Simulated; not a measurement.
Program: an electronic-structure code. Geometries: PBE0-D4/def2-TZVP. ΔE: electronic, gas phase. CCSD(T)/CBS is the MP2 limit (def2-TZVPP, def2-QZVPP) plus CCSD(T) − MP2 in def2-TZVPP, frozen cores. DFT in def2-TZVPP. B3LYP here is the variant with VWN-RPA as its local correlation; programs differ in this. Scalar relativity is left out up to krypton. One conformer a species, not always the lowest.

`[F][Zn][CH2]Cl` + `C[SiH](Cl)CN` → `N[CH2][Zn][F]` + `C[SiH](Cl)CCl`  (redistribution)

```csv
level,ΔE (kcal/mol),difference from CCSD(T)/CBS
PBE-D4,0.0,-0.6
r2SCAN-D4,0.3,-0.3
PBE0-D4,0.5,-0.1
B3LYP-D4,0.2,-0.4
ωB97X-V,0.7,0.1
ωB97M-V,0.5,-0.1
B2PLYP,0.3,-0.3
PBE,0.0,-0.6
r2SCAN,0.3,-0.3
PBE0,0.5,-0.1
B3LYP,0.2,-0.4
HF/def2-TZVPP,1.6,1.0
MP2/def2-TZVPP,0.1,-0.5
SCS-MP2/def2-TZVPP,0.3,-0.3
CCSD/def2-TZVPP,0.7,0.1
CCSD(T)/def2-TZVPP,0.5,-0.1
HF/def2-QZVPP,1.7,1.1
MP2/def2-QZVPP,0.2,-0.4
SCS-MP2/def2-QZVPP,0.4,-0.2
HF/CBS(def2),1.7,1.1
MP2/CBS(def2),0.2,-0.4
CCSD/CBS(def2),0.8,0.2
CCSD(T)/CBS,0.6,0
```

Largest T1 diagnostic among the species: 0.015.

In def2-TZVPP, CCSD(T) changes the Hartree–Fock value by −1.1 kcal/mol (the triples alone add −0.2 kcal/mol) and MP2 changes it by −1.5 kcal/mol.

CCSD(T)/CBS has its own doubt, a few kJ/mol, so smaller differences from it don't rank the levels.

Wall times of runs on species here (6 to 13 atoms): PBE-D4/def2-TZVPP single point (4 runs), 1.8 to 2.7 s each; B3LYP-D4/def2-TZVPP single point (4 runs), 3.3 to 5.5 s each; PBE0-D4/def2-TZVP relaxation (4 runs), 14 to 26 s each; CCSD(T)/def2-TZVPP single point (2 runs), 2.4 to 3.6 min each. They ran on 4 threads of Arm Neoverse V1 or Arm Neoverse V2. The hosts were shared, and the program was a development build.
